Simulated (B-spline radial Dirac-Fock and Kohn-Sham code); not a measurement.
**X-ray scattering factor of Cs⁵⁰⁺**

System: Cs⁵⁰⁺ in the configuration [He] 2s2 2p1.

The run's input, task.json:

```json
{"items": [{
  "Z": 55,
  "q": 50,
  "cfg": [[1, 0, 2], [2, 0, 2], [2, 1, 1]],
  "A": 133,
  "rrms": 4.8041,
  "do": ["scatter"],
  "s": [0.0, 0.06, 0.08, 0.1, 0.12, 0.15, 0.19, 0.23, 0.28, 0.35, 0.43, 0.54, 0.66, 0.82, 1.01, 1.25, 1.55, 1.92, 2.37, 2.94, 3.63, 4.49, 5.55],
  "pz": [0, 0.1, 0.14, 0.19, 0.26, 0.35, 0.48, 0.66, 0.9, 1.2, 1.7, 2.3, 3.1, 4.3, 5.9, 8.1, 11.0, 15.0, 21.0, 28.0, 39.0],
  "hv_scatter": [2000, 8047.8, 17479.3, 20000, 30000, 50000, 100000, 1000000]
}]}
```

Run with: `python xray_run.py task.json out`

Level of theory: Dirac-Fock densities; a radial atomic solver. f₀ is the Fourier transform of the spherical electron density, S the Waller-Hartree incoherent function, and s = sin θ/λ. The electron scattering factor follows from the Mott-Bethe formula f_e = 0.023934 Å⁻¹·(Z − f₀)/s².

```csv
s (Å⁻¹),f₀,S,f_e (Å)
0,5.000,0.000,–
0.06,4.999,0.002,332.423
0.08,4.998,0.003,186.991
0.1,4.997,0.005,119.677
0.12,4.996,0.007,83.111
0.15,4.994,0.011,53.193
0.19,4.990,0.017,33.156
0.23,4.985,0.025,22.629
0.28,4.978,0.037,15.271
0.35,4.965,0.058,9.776
0.43,4.948,0.087,6.479
0.54,4.918,0.136,4.111
0.66,4.878,0.201,2.754
0.82,4.814,0.304,1.786
1.01,4.723,0.449,1.180
1.25,4.585,0.660,0.772
1.55,4.385,0.954,0.504
1.92,4.106,1.336,0.330
2.37,3.742,1.792,0.218
2.94,3.278,2.299,0.143
3.63,2.766,2.772,0.095
4.49,2.255,3.166,0.063
5.55,1.829,3.472,0.041
```

f₀ starts at the number of electrons, 5, and has fallen to half at s ≈ 4.08 Å⁻¹. The sum of ⟨r²⟩ over the electrons is 0.03864 bohr². For an ion f_e diverges as s goes to zero, because of the net charge.

Values without a named source are computed, but for edge energies of neutral atoms, which are taken from tables.
